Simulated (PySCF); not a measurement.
Run record: geometry optimisation, `CN(C=O)[SiH2]CC#N`.

Computed with B3LYP/def2-SV(P) geometry optimisation, gas phase (PySCF 2.14.0). Start geometry: GFN2-xTB. The input is one job of a driver script: a line of settings, then coordinates in Å.

Input:
```
{"job": {"xc": "B3LYP", "basis": "def2-SV(P)", "grid": 1, "kind": "geom"}, "charge": 0, "multiplicity": 1}
C      1.155679    -0.189862     2.006525
N      0.908924    -0.179207     0.588794
C      1.858209     0.091957    -0.303655
O      1.612633     0.015030    -1.491525
Si    -0.571330    -0.689739    -0.246240
C     -1.316058     0.769860    -1.231233
C     -2.634320     0.431408    -1.660951
N     -3.690020     0.140409    -1.992538
H      1.393605    -1.200192     2.347575
H      0.269438     0.154496     2.535087
H      1.992072     0.467626     2.245018
H      2.842517     0.390914     0.087702
H     -1.453804    -0.986298     0.888371
H     -0.300893    -1.865167    -1.059088
H     -1.369961     1.672056    -0.617668
H     -0.704290     0.985652    -2.107585
```

Output:
```
step   0  E = -631.12949564  max force = 0.037223
step   1  E = -631.13626114  max force = 0.005538
step   2  E = -631.13593221  max force = 0.012542
step   3  E = -631.13650892  max force = 0.002164
step   4  E = -631.13653357  max force = 0.001056
step   5  E = -631.13655787  max force = 0.000841
step   6  E = -631.13657829  max force = 0.001184
step   7  E = -631.13661773  max force = 0.001972
step   8  E = -631.13666611  max force = 0.001734
step   9  E = -631.13673717  max force = 0.000802
step  10  E = -631.13678151  max force = 0.000723
step  11  E = -631.13679335  max force = 0.000749
step  12  E = -631.13680189  max force = 0.000251
optimisation converged
```

Energies in Eh; «max force» is the largest Cartesian gradient component in Eh/bohr.

**Question.** Give the first gradient maximum in eV/Å.

**Answer.** With 1 Eh/bohr = 51.422 eV/Å, 1.914 eV/Å.

Summary of the converged run: final energy -631.13680 Eh after 12 steps; dipole 5.89 D.

**Question.** Where do the atoms end?

**Answer.** 0.185 Å rms from the input after alignment:
```
atom  x, y, z in Å
C1     1.1854   -0.2001    1.9790
N2     0.9442   -0.1818    0.5376
C3     1.9233    0.2038   -0.3379
O4     1.7641    0.2363   -1.5436
Si5   -0.5941   -0.7087   -0.2134
C6    -1.3893    0.7201   -1.2002
C7    -2.7184    0.3692   -1.6795
N8    -3.7731    0.0467   -2.0384
H9     1.0932   -1.2193    2.3956
H10    0.4789    0.4574    2.5165
H11    2.2080    0.1598    2.1858
H12    2.8892    0.4900    0.1465
H13   -1.4647   -1.0594    0.9458
H14   -0.3855   -1.8906   -1.0924
H15   -1.4462    1.6199   -0.5607
H16   -0.7215    0.9555   -2.0472
```

On an Arm Neoverse V1 with one thread, shared host with 64 logical CPUs at a one-minute load of 12, this took 76 s and 0.60 GiB of memory at its peak.
Labels such as C1 count atoms from 1, the log's own numbers from 0.
